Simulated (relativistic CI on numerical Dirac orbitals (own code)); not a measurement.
## Rn LXXXIV: sensitivity of the levels to the model

Base calculation: Dirac-Coulomb-Breit CI, KLI orbitals optimised for each configuration, a model potential for QED, unscaled Slater integrals.

Configurations in the expansion (outside the closed core 1s2): 2s, 2p, 3s, 3p, 3d, 4s, 4p, 4d, 4f, 5s, 5p, 5d, 5f, 5g. Levels of other configurations are missing.

Variants: (1) QED terms removed. Shifts of the energy above 2s ²S1/2, in eV, for the lowest level and the first level of each name with at least 55 % of one term (blank where a level changes its place among those of its configuration and J or its character, or is not in the variant):

```tsv
Level	Base	Δ(1)
2s ²S1/2	0.0	0.0
2p ²P°1/2	252.7	+31.6
2p ²P°3/2	3273.5	+30.3
3s ²S1/2	15901.0	+26.7
3p ²P°1/2	15967.5	+36.1
3p ²P°3/2	16870.0	+35.6
3d ²D3/2	16881.7	+37.7
3d ²D5/2	17120.3	+37.2
4s ²S1/2	21306.6	+33.1
4p ²P°1/2	21333.1	+37.0
4p ²P°3/2	21710.1	+36.8
4d ²D3/2	21715.2	+37.6
4d ²D5/2	21816.7	+37.4
4f ²F°5/2	21816.7	+37.7
```

At this charge energies of transitions that change n are usually good to better than 1 %, and those within a shell (Δn = 0) to a few per cent.

Ionisation energy from the two ground configurations alone: base 27900.8 eV; QED terms removed 27938.6 eV. The NIST ASD value (theoretical) is 27903.1 eV.

Run times: of two timed runs behind this, the shorter took 0.34 s of wall time and the longer 1.2 s, on one thread (processor not recorded).
